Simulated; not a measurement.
Species: Xe3+. Configuration: [Kr] 4d10 5s1 5p3 5d1 (not the ground configuration).

Method: Dirac Kohn-Sham, PBE, spin-unpolarised, spherical densities, point nucleus; open shells fill j = l - 1/2 first; computed with a radial shooting solver on a logarithmic mesh with Libxc functionals.

Energy parts (hartree):
| part | energy |
|---|---|
| total | -7446.78961 |
| kinetic | 7912.08084 |
| electron-nucleus | -18039.47126 |
| Hartree | 2866.56128 |
| exchange-correlation | -185.96047 |

Orbitals (lengths in bohr, moments of r in powers of bohr; <r^-3> diverges for s and p1/2; r(max) is where P^2 peaks):
1s1/2: occ. 2; eigenvalue (hartree) -1263.649; r(max) 0.01715; <r^2> 0.0009636; <r^4> 2.434e-06; small-component weight 3.96e-02
2s1/2: occ. 2; eigenvalue (hartree) -197.7646; r(max) 0.09710; <r^2> 0.01543; <r^4> 0.0004111; small-component weight 8.50e-03
2p1/2: occ. 2; eigenvalue (hartree) -185.8792; r(max) 0.07438; <r^2> 0.01139; <r^4> 0.0002617; small-component weight 8.53e-03
2p3/2: occ. 4; eigenvalue (hartree) -173.9483; r(max) 0.07927; <r^2> 0.01267; <r^4> 0.0003164; <r^-3> 5570; small-component weight 8.08e-03
3s1/2: occ. 2; eigenvalue (hartree) -41.55468; r(max) 0.2791; <r^2> 0.1072; <r^4> 0.01748; small-component weight 2.54e-03
3p1/2: occ. 2; eigenvalue (hartree) -36.61618; r(max) 0.2656; <r^2> 0.1019; <r^4> 0.01658; small-component weight 2.48e-03
3p3/2: occ. 4; eigenvalue (hartree) -34.34981; r(max) 0.2764; <r^2> 0.1099; <r^4> 0.01918; <r^-3> 1082; small-component weight 2.36e-03
3d3/2: occ. 4; eigenvalue (hartree) -25.66361; r(max) 0.2241; <r^2> 0.09193; <r^4> 0.01542; <r^-3> 174.1; small-component weight 2.24e-03
3d5/2: occ. 6; eigenvalue (hartree) -25.18466; r(max) 0.2272; <r^2> 0.09423; <r^4> 0.01614; <r^-3> 160.5; small-component weight 2.20e-03
4s1/2: occ. 2; eigenvalue (hartree) -8.62115; r(max) 0.6613; <r^2> 0.5791; <r^4> 0.4914; small-component weight 7.39e-04
4p1/2: occ. 2; eigenvalue (hartree) -6.87162; r(max) 0.6770; <r^2> 0.6315; <r^4> 0.6027; small-component weight 6.76e-04
4p3/2: occ. 4; eigenvalue (hartree) -6.41853; r(max) 0.7011; <r^2> 0.6788; <r^4> 0.6964; <r^-3> 216.8; small-component weight 6.38e-04
4d3/2: occ. 4; eigenvalue (hartree) -3.58455; r(max) 0.7427; <r^2> 0.8691; <r^4> 1.258; <r^-3> 27.39; small-component weight 4.99e-04
4d5/2: occ. 6; eigenvalue (hartree) -3.51073; r(max) 0.7510; <r^2> 0.8899; <r^4> 1.320; <r^-3> 25.03; small-component weight 4.89e-04
4f5/2: occ. 0; eigenvalue (hartree) -0.65531; r(max) 1.057; <r^2> 4.062; <r^4> 39.09; <r^-3> 1.468; small-component weight 1.52e-04
4f7/2: occ. 0; eigenvalue (hartree) -0.65189; r(max) 1.068; <r^2> 4.123; <r^4> 40.13; <r^-3> 1.430; small-component weight 1.50e-04
5s1/2: occ. 1; eigenvalue (hartree) -1.92940; r(max) 1.571; <r^2> 3.345; <r^4> 16.18; small-component weight 1.57e-04
5p1/2: occ. 2; eigenvalue (hartree) -1.47560; r(max) 1.735; <r^2> 4.202; <r^4> 26.03; small-component weight 1.26e-04
5p3/2: occ. 1; eigenvalue (hartree) -1.41015; r(max) 1.798; <r^2> 4.495; <r^4> 29.71; <r^-3> 31.39; small-component weight 1.19e-04
5d3/2: occ. 1; eigenvalue (hartree) -0.79830; r(max) 2.333; <r^2> 8.074; <r^4> 99.39; <r^-3> 2.803; small-component weight 7.00e-05
5d5/2: occ. 0; eigenvalue (hartree) -0.79079; r(max) 2.356; <r^2> 8.218; <r^4> 102.8; <r^-3> 2.582; small-component weight 6.91e-05
6s1/2: occ. 0; eigenvalue (hartree) -0.70515; r(max) 3.535; <r^2> 15.35; <r^4> 325.4; small-component weight 4.54e-05

The highest occupied level is 5d3/2 at -21.723 eV. The density falls to 0.001 e/bohr^3 at r = 3.95 bohr. Summed over all electrons, <r^2> = 40.17 bohr^2, which gives a Langevin (diamagnetic) susceptibility term of -31.8 x 10^-6 cm^3/mol.

Time and hardware: the calculation behind this took 0.18 s (wall time) on one thread (processor not recorded).
